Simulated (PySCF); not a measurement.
Cl2Mn, sextet, geometry from GFN2-xTB (such geometries of metal compounds can be far from the true shape).

Here is a job for PySCF.
```python
from pyscf import gto, scf, dft

mol = gto.M(
    atom='''
Mn    0.00000000    0.00000000    0.00000000
Cl    0.00000000    0.00000000    1.97614452
Cl   -0.00000000   -0.00000000   -1.97614452
''',
    basis='cc-pvdz',
    spin=5,
    verbose=3,
)

mf = dft.UKS(mol)
mf.xc = 'wb97x_v'
mf = mf.density_fit(auxbasis='def2-universal-jkfit')
mf.kernel()
```

Problem. What is the computed number of basis functions (DF-WB97X-V/cc-pVDZ (PySCF))?

Solution. 79

Problem. Estimate the HOMO energy that DF-WB97X-V/cc-pVDZ returns for this input.

Solution. -10.51 eV

Problem. Give the total energy at the level DF-WB97X-V/cc-pVDZ.

Solution. -2071.2605 Eh

These values belong to the state on which the SCF converged, which isn't shown to be the lowest.

Problem. Roughly what does it cost on one core?

Solution. around 2.5 core-minutes (rough).
